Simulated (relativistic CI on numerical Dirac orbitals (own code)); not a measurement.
## Line list: Electric-dipole lines, Fl⁹⁺

Method of calculation: Dirac-Coulomb-Breit CI, orbitals from a KLI potential per configuration, model QED, unscaled Slater integrals (own radial code, finite nucleus).

CI space (outside the closed core [Xe] 4f14 5d10 6s2): 5f14 6p6 6d5, 5f14 6p6 6d4 7s, 5f14 6p6 6d4 6f, 5f14 6p6 6d4 7p, 5f14 6p6 6d3 7s 7p, 5f14 6p5 6d6, 5f14 6p6 6d3 6f 7s, 5f14 6p6 6d4 6g, 5f14 6p6 6d4 7d, 5f14 6p6 6d4 8s, 5f14 6p6 6d4 5g, 5f14 6p6 6d4 8p, 5f14 6p6 6d3 5g 7p, 5f14 6p6 6d4 7f, 5f14 6p5 6d5 7s, 5f13 6p6 6d6, 5f14 6p6 6d4 9p, 5f14 6p6 6d3 7s2, 5f14 6p6 6d2 6f 7s2, 5f14 6p6 6d2 7s2 7p, 5f14 6p6 6d2 6g 7s2, 5f14 6p6 6d2 7s2 7d, 5f14 6p6 6d3 7p2, 5f14 6p6 6d2 7s 7p2, 5f14 6p6 6d2 6f 7p2, 5f14 6p6 6d2 7p3, 5f14 6p6 6d2 6g 7p2, 5f14 6p6 6d2 7p2 7d. Double excitations out of closed p, d and f shells are left out; levels of such configurations are missing from the list, as are those of other unlisted configurations, and high levels can miss mixing partners.

```csv
λ vac (nm),Lower,Upper,A (s⁻¹),log gf,S velocity/length
20.549,5f14 6p6 6d5 4P_5/2 [1],5f14 6p5 6d6 4D°_7/2 [373],1.03e+10,-0.28,0.67
22.016,5f14 6p6 6d5 6S_5/2 [2],5f14 6p6 6d4 6f 2G°_7/2 [363],9.88e+09,-0.24,0.79
22.334,5f14 6p6 6d5 6S_5/2 [2],5f14 6p6 6d3 7s 7p 4G°_7/2 [343],9.55e+09,-0.24,0.61
22.469,5f14 6p6 6d5 4G_7/2 [3],5f14 6p6 6d4 6f 2G°_9/2 [381],1.09e+10,-0.08,0.66
22.550,5f14 6p6 6d5 6S_5/2 [2],5f14 6p6 6d4 6f 4D°_7/2 [327],9.41e+09,-0.24,0.61
23.163,5f14 6p6 6d5 4G_9/2 [6],5f14 6p6 6d4 6f 4K°_11/2 [359],1.42e+10,0.14,0.58
23.362,5f14 6p6 6d5 4G_11/2 [5],5f14 6p6 6d4 7p 4H°_13/2 [337],7.53e+09,-0.06,0.54
23.635,5f14 6p6 6d5 4G_11/2 [5],5f14 6p6 6d3 7s 7p 4I°_13/2 [320],6.93e+09,-0.09,0.65
23.824,5f14 6p6 6d5 6S_5/2 [2],5f14 6p6 6d4 6f 4H°_7/2 [268],9.30e+09,-0.20,0.62
24.014,5f14 6p6 6d5 4P_5/2 [1],5f14 6p6 6d4 6f 4G°_7/2 [206],1.16e+10,-0.10,0.60
28.418,5f14 6p6 6d5 2I_11/2 [13],5f14 6p6 6d4 7p 2H°_9/2 [241],1.64e+10,0.30,0.81
28.632,5f14 6p6 6d5 2I_13/2 [18],5f14 6p6 6d4 7p 2H°_11/2 [250],2.75e+10,0.61,0.79
28.871,5f14 6p6 6d5 6S_5/2 [2],5f14 6p6 6d4 7p 6P°_3/2 [167],2.34e+10,0.07,0.80
28.883,5f14 6p6 6d5 2D_5/2 [11],5f14 6p6 6d4 7p 6P°_5/2 [209],1.57e+10,0.07,0.83
28.929,5f14 6p6 6d5 2I_11/2 [13],5f14 6p6 6d4 7p 4H°_11/2 [229],1.36e+10,0.31,0.84
28.984,5f14 6p6 6d5 4G_11/2 [5],5f14 6p6 6d4 7p 2G°_9/2 [187],3.28e+10,0.62,0.78
28.994,5f14 6p6 6d5 4G_7/2 [3],5f14 6p6 6d4 7p 4D°_5/2 [183],2.19e+10,0.22,0.81
29.040,5f14 6p6 6d5 4G_9/2 [6],5f14 6p6 6d4 7p 4F°_7/2 [190],9.28e+09,-0.03,0.81
29.134,5f14 6p6 6d5 2I_13/2 [18],5f14 6p6 6d4 7p 2I°_13/2 [236],1.59e+10,0.45,0.83
29.155,5f14 6p6 6d5 4G_9/2 [6],5f14 6p6 6d4 7p 4F°_9/2 [189],6.68e+09,-0.07,0.79
29.232,5f14 6p6 6d5 4P_5/2 [1],5f14 6p6 6d4 7p 2D°_3/2 [139],2.33e+10,0.08,0.81
29.265,5f14 6p6 6d5 4G_9/2 [6],5f14 6p6 6d4 7p 2G°_7/2 [188],1.90e+10,0.29,0.79
29.294,5f14 6p6 6d5 4G_11/2 [5],5f14 6p6 6d4 7p 4G°_11/2 [184],7.08e+09,0.04,0.81
29.444,5f14 6p6 6d5 2H_11/2 [33],5f14 6p6 6d4 7p 2H°_11/2 [342],1.47e+10,0.36,0.80
29.536,5f14 6p6 6d5 4D_5/2 [7],5f14 6p6 6d4 7p 4F°_5/2 [186],1.35e+10,0.03,0.79
29.786,5f14 6p6 6d5 2F_7/2 [9],5f14 6p6 6d4 7p 4F°_7/2 [190],1.02e+10,0.04,0.84
34.858,5f14 6p6 6d5 4G_9/2 [6],5f14 6p6 6d4 7p 2G°_9/2 [138],4.59e+09,-0.08,0.55
35.930,5f14 6p6 6d5 4G_7/2 [3],5f14 6p6 6d4 7p 2F°_7/2 [129],4.61e+09,-0.15,0.57
35.932,5f14 6p6 6d5 6S_5/2 [2],5f14 6p6 6d4 7p 4G°_5/2 [117],8.14e+09,-0.02,0.58
36.184,5f14 6p6 6d5 6S_5/2 [2],5f14 6p6 6d4 7p 4H°_7/2 [113],4.75e+09,-0.13,0.60
36.285,5f14 6p6 6d5 4P_5/2 [1],5f14 6p6 6d4 7p 4D°_5/2 [100],1.13e+10,0.13,0.58
36.540,5f14 6p6 6d5 4G_7/2 [3],5f14 6p6 6d4 7p 2H°_9/2 [125],3.00e+09,-0.22,0.62
36.559,5f14 6p6 6d5 2I_13/2 [18],5f14 6p6 6d4 7p 2H°_11/2 [157],1.01e+10,0.39,0.52
36.622,5f14 6p6 6d5 4P_5/2 [1],5f14 6p6 6d4 7p 2F°_7/2 [97],8.59e+09,0.14,0.60
36.799,5f14 6p6 6d5 4G_11/2 [5],5f14 6p6 6d4 7p 2H°_11/2 [126],1.10e+10,0.43,0.59
37.234,5f14 6p6 6d5 2I_13/2 [18],5f14 6p6 6d4 7p 2K°_13/2 [152],5.57e+09,0.21,0.57
37.297,5f14 6p6 6d5 4G_9/2 [6],5f14 6p6 6d4 7p 2H°_11/2 [126],3.20e+09,-0.10,0.63
37.620,5f14 6p6 6d5 4P_5/2 [1],5f14 6p6 6d4 7p 4P°_3/2 [93],6.98e+09,-0.23,0.57
37.896,5f14 6p6 6d5 4G_11/2 [5],5f14 6p6 6d4 7p 2H°_9/2 [120],3.42e+09,-0.13,0.54
41.548,5f14 6p6 6d4 7s 6D_7/2 [39],5f14 6p6 6d4 7p 4F°_9/2 [189],1.04e+10,0.43,0.73
42.056,5f14 6p6 6d4 7s 6D_9/2 [46],5f14 6p6 6d4 7p 6F°_11/2 [214],1.43e+10,0.66,0.73
42.149,5f14 6p6 6d4 7s 4H_11/2 [51],5f14 6p6 6d4 7p 4I°_13/2 [230],1.41e+10,0.72,0.76
42.415,5f14 6p6 6d4 7s 4H_13/2 [54],5f14 6p6 6d4 7p 4I°_15/2 [238],1.61e+10,0.84,0.78
42.452,5f14 6p6 6d4 7s 2I_13/2 [75],5f14 6p6 6d4 7p 2K°_15/2 [345],1.58e+10,0.84,0.78
42.595,5f14 6p6 6d4 7s 4F_9/2 [40],5f14 6p6 6d4 7p 4G°_11/2 [184],1.40e+10,0.66,0.74
```

Terms are leading LS components. Brackets give the number of a level in order of energy, since labels repeat. The list gives strong lines, with weight on those to low levels, among the lowest 400 of 9576 levels, so that lines to higher ones, which can be the strongest, are missing. Levels whose partners in the same complex of configurations lie outside the list can be far off, and so can their lines. Rates are taken at the computed energies, electric ones in the length gauge. A velocity-to-length ratio far from 1 marks an uncertain rate.

At this charge energies of transitions that change n are usually good to better than 1 %, and those within a shell (Δn = 0) to a few per cent. Terms inside the open d or f shell come out 10 to 20 % too wide with unscaled integrals. Levels and lines within the n = 5 or 6 shells can be off by up to 10 % or somewhat more, and those that change n by about 2 %, since core polarisation is missing.

LS names give the leading component of a level, which can be under half, so a name can repeat, a term be missing and a line seem to break the LS rules.

Timing: the calculation behind this took 11 s of wall time on one thread of Arm Neoverse V2. The host was shared, so the time is rough.
